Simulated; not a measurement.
`CN1C[SiH]1O` → `[CH2]` (triplet) + `O[SiH]1CN1` at 600 K and 1 bar (formal loss of a carbene).

Calculated with an electronic-structure code (gas phase, PBE0-D4/def2-TZVP geometries, no zero-point term in ΔE). CBS: MP2 limit from def2 TZ/QZ plus the TZ coupled-cluster correction, frozen cores. This one scheme is used for every species. Triplets are unrestricted, without spin–orbit coupling. Each species was taken in one conformer, which may not be the lowest.

```json
{"species": "`CN1C[SiH]1O`", "CCSD(T)/CBS energy (Eh)": "-499.28368", "H − E (kJ/mol)": "307.9", "S (J/(mol·K))": "428.9"}
{"species": "`[CH2]` (triplet)", "CCSD(T)/CBS energy (Eh)": "-39.09499", "H − E (kJ/mol)": "66.5", "S (J/(mol·K))": "220.8"}
{"species": "`O[SiH]1CN1`", "CCSD(T)/CBS energy (Eh)": "-460.03264", "H − E (kJ/mol)": "221.6", "S (J/(mol·K))": "373.2"}
```

H − E and S are ideal-gas, rigid-rotor, harmonic terms from PBE0-D4/def2-TZVP, for one conformer and one mirror image of each species, with the whole ground term of open shells counted as degenerate. 1 Eh = 2625.50 kJ/mol, R = 8.31446 J/(mol·K).

Question: By hand: ΔE, ΔH, ΔS and ΔG.

Answer: ΔE = (-39.09499) + (-460.03264) − (-499.28368) = 0.15605 Eh = 409.7 kJ/mol. Δ(H − E) = 66.5 + 221.6 − 307.9 = -19.8, so ΔH = 389.9 kJ/mol. ΔS = 220.8 + 373.2 − 428.9 = 165.1 J/(mol·K). ΔG = 389.9 − 600 × (165.1)/1000 = 290.8 kJ/mol.

Question: By hand: the equilibrium constant, and the temperature at which ΔG would vanish if ΔH and ΔS stayed fixed.

Answer: log₁₀ K = −ΔG/(RT ln 10) = -25.3. ΔG = 0 at ΔH/ΔS = 2362 K.

The number of gas molecules changes by +1, which sets the sign of ΔS. A doubt of 5 kJ/mol in ΔE shifts log₁₀ K by 0.4 here. Other conformers and mirror images would add mixing entropy, several J/(mol·K) or more a flexible species. A triplet takes part, so the spin changes. These are equilibria of isolated gas molecules and say nothing of rates. Largest T1 diagnostic: 0.012 (customary marks: 0.02 for closed shells, 0.045 for open ones).

Wall-clock times of runs on species here (3 to 12 atoms): PBE0-D4/def2-TZVP relaxation (3 runs), 2.4 to 24 s each; PBE0-D4/def2-TZVP vibrational analysis (3 runs), 1.9 to 97 s each. They ran on 2 to 4 threads of various AMD EPYC, Arm Neoverse and Intel Xeon processors. The hosts were shared, so the times are rough. The program was a development build.
